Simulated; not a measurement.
Input (CCSD(T)/aug-cc-pVDZ):

Input:
```yaml
crystal:
  periodic: [false, false, false]
  atoms:
    - {symbol: F, position_ang: [-1.06983530, -0.20220814, 0.03222829]}
    - {symbol: C, position_ang: [-0.02402531, 0.42395307, -0.00257683]}
    - {symbol: F, position_ang: [1.08585217, -0.08042724, -0.03051041]}
basis:
  gaussian:
    orbitals: aug-cc-pVDZ
total_charge: 1
magnetization: {spin_polarized: true, initial_magnetization: 1}
correlation: {method: ccsd_t, electrons: outside_noble_gas}
```

Output:

```
Functional definition: HF
integrals: 0.07 GiB planned
658 factors; integrals over basis functions are off by at most 3.8e-4 eV
mean field: 0.13 GiB planned
mean field evaluation 1: about -6425.6127 eV, gradient 3.7e1 eV
mean field evaluation 2: about -6425.6147 eV, gradient 3.7e1 eV
mean field evaluation 4: about -6430.1936 eV, gradient 2.8e0 eV
mean field evaluation 8: about -6430.2984 eV, gradient 1.3e-1 eV
mean field evaluation 16: about -6430.2819 eV, gradient 9.0e-1 eV
mean field -6430.29871663 eV, -236.3091192230 hartree, gradient 1.3e-6 eV, S^2 0.755727; 0 other end points of the search recorded, 0 dependent functions left out
3 core orbitals not correlated
reference -6430.29871663 eV, -236.3091192230 hartree; 9, 8 occupied and 57, 58 virtual orbitals, 658 factors
second order -13.34185227 eV of doubles, -0.00000000 eV of singles
coupled cluster: 0.29 GiB planned
cycle   1  -13.04062809 eV  change    3.0e-1 eV  update   1.1e-1
cycle   2  -13.43115357 eV  change   -3.9e-1 eV  update   3.4e-2
cycle   3  -13.54226870 eV  change   -1.1e-1 eV  update   2.1e-2
cycle   4  -13.53345521 eV  change    8.8e-3 eV  update   5.1e-3
cycle   5  -13.53090278 eV  change    2.6e-3 eV  update   2.1e-3
cycle   6  -13.53257222 eV  change   -1.7e-3 eV  update   7.0e-4
cycle   7  -13.53269074 eV  change   -1.2e-4 eV  update   3.1e-4
cycle   8  -13.53267695 eV  change    1.4e-5 eV  update   9.2e-5
cycle   9  -13.53273118 eV  change   -5.4e-5 eV  update   3.5e-5
cycle  10  -13.53271582 eV  change    1.5e-5 eV  update   1.0e-5
perturbative correction -0.42573806 eV, -0.0156455853 hartree
Total energy: -6444.25717051 eV, -236.8220829418 hartree
```
